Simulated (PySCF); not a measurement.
Positional isomers: silole formyl+trifluoromethyl. Gas-phase values, no solvent. One relaxed conformer stands for each flexible species; it need not be the lowest. Strings in code marks are SMILES.

The four lowest singlet excitations (Tamm–Dancoff). Calculation: B3LYP-D3(BJ)/def2-TZVP // B3LYP-D3(BJ)/def2-SVP run with PySCF 2.14.0. B3LYP has the VWN-RPA correlation part, as in Gaussian. Excitations are Tamm–Dancoff values on a coarser integration grid. The basis has no diffuse functions, so Rydberg states are missing or too high.

```json
[
 {"state": "S1", "energy (eV)": "3.10", "wavelength (nm)": "400", "oscillator strength": "0.000"},
 {"state": "S2", "energy (eV)": "3.96", "wavelength (nm)": "313", "oscillator strength": "0.061"},
 {"state": "S3", "energy (eV)": "5.03", "wavelength (nm)": "246", "oscillator strength": "0.001"},
 {"state": "S4", "energy (eV)": "5.06", "wavelength (nm)": "245", "oscillator strength": "0.000"}
]
```

Which member gives these states?
A. `O=C[Si@@H]1C=CC(C(F)(F)F)=C1` (O–C–Si–C torsion 129°)
B. `O=CC1=C[SiH2]C=C1C(F)(F)F` (O–C–C–C torsion 0°)
C. `O=CC1=C(C(F)(F)F)[SiH2]C=C1` (O–C–C–C torsion 180°)
D. `O=CC1=CC(C(F)(F)F)=C[SiH2]1` (O–C–C–Si torsion 0°)

C, `O=CC1=C(C(F)(F)F)[SiH2]C=C1` (O–C–C–C torsion 180°)
